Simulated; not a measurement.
Ho27+, 40 electrons, occupied as [Ar] 3d10 4p6 4d4 5d2 (not the ground configuration).

Method: scalar-relativistic Kohn-Sham, PBE, spin-unpolarised, spherical densities, point nucleus; computed with a radial shooting solver on a logarithmic mesh with Libxc functionals.

Energy parts (eV):
part                      energy
total                 -332439.88
kinetic                360339.03
electron-nucleus      -774962.64
Hartree                 88483.92
exchange-correlation    -6300.19

Orbitals (lengths in bohr, moments of r in powers of bohr; <r^-3> diverges for s and p1/2; r(90%) holds 90 % of the orbital's charge):
orbital  occ.  eigenvalue (eV)  <r^-3>  r(90%)
1s          2        -56483.79       -  0.0376
2s          2        -10261.56       -   0.136
2p          6        -9202.345   13560   0.127
3s          2        -3027.538       -   0.334
3p          6        -2703.544    2955   0.339
3d         10        -2297.742   394.6   0.318
4s          0        -1259.676       -   0.675
4p          6        -1142.142   856.2   0.702
4d          4        -988.3586   108.8   0.724
4f          0        -827.3414   24.20   0.709
5p          0        -624.3867   335.6    1.23
5d          2        -556.8554   43.26    1.29
6d          0        -361.0980   22.45    2.00

The highest occupied level is 5d at -556.86 eV. The configuration is held as typed, so some empty levels lie below it. The density falls to 0.001 e/bohr^3 at r = 1.82 bohr.

The calculation behind this took 0.11 s of wall time on one thread (processor not recorded).
